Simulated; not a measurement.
The numbers below are computed, except where a source is named.
Fm V, configuration [Rn] 5f10.

Level of theory: scalar-relativistic Kohn-Sham, BLYP, spin-unpolarised, spherical densities, finite nucleus; Fermi nuclear charge, rms radius 5.89 fm (estimated from 0.836 A^(1/3) + 0.57 fm) (a radial shooting solver on a logarithmic mesh with Libxc functionals).

Energy parts (Ry):
| part | energy |
|---|---|
| total | -69381.6630 |
| kinetic | 84773.9992 |
| electron-nucleus | -178234.5670 |
| Hartree | 25178.8739 |
| exchange-correlation | -1099.9690 |

Orbitals (lengths in bohr, moments of r in powers of bohr; <r^-3> diverges for s and p1/2):
| orbital | occ. | eigenvalue (Ry) | <r^-3> |
|---|---|---|---|
| 1s | 2 | -10482.30 | - |
| 2s | 2 | -2028.532 | - |
| 2p | 6 | -1631.501 | 68340 |
| 3s | 2 | -528.1047 | - |
| 3p | 6 | -419.9548 | 17140 |
| 3d | 10 | -337.8489 | 1751 |
| 4s | 2 | -143.3932 | - |
| 4p | 6 | -108.1857 | 4708 |
| 4d | 10 | -76.90839 | 445.5 |
| 4f | 14 | -45.27733 | 102.8 |
| 5s | 2 | -35.65564 | - |
| 5p | 6 | -24.33898 | 1221 |
| 5d | 10 | -13.59871 | 97.56 |
| 5f | 10 | -3.77082 | 12.71 |
| 6s | 2 | -7.71254 | - |
| 6p | 6 | -4.95348 | 205.3 |

The highest occupied level is 5f at -51.305 eV. The electron density at the nucleus is 1.369e+07 e/bohr^3 (large components only). Summed over all electrons, <r^2> = 44.64 bohr^2, which gives a Langevin (diamagnetic) susceptibility term of -35.4 x 10^-6 cm^3/mol.

The calculation behind this took 0.17 s of wall time on one thread (processor not recorded).
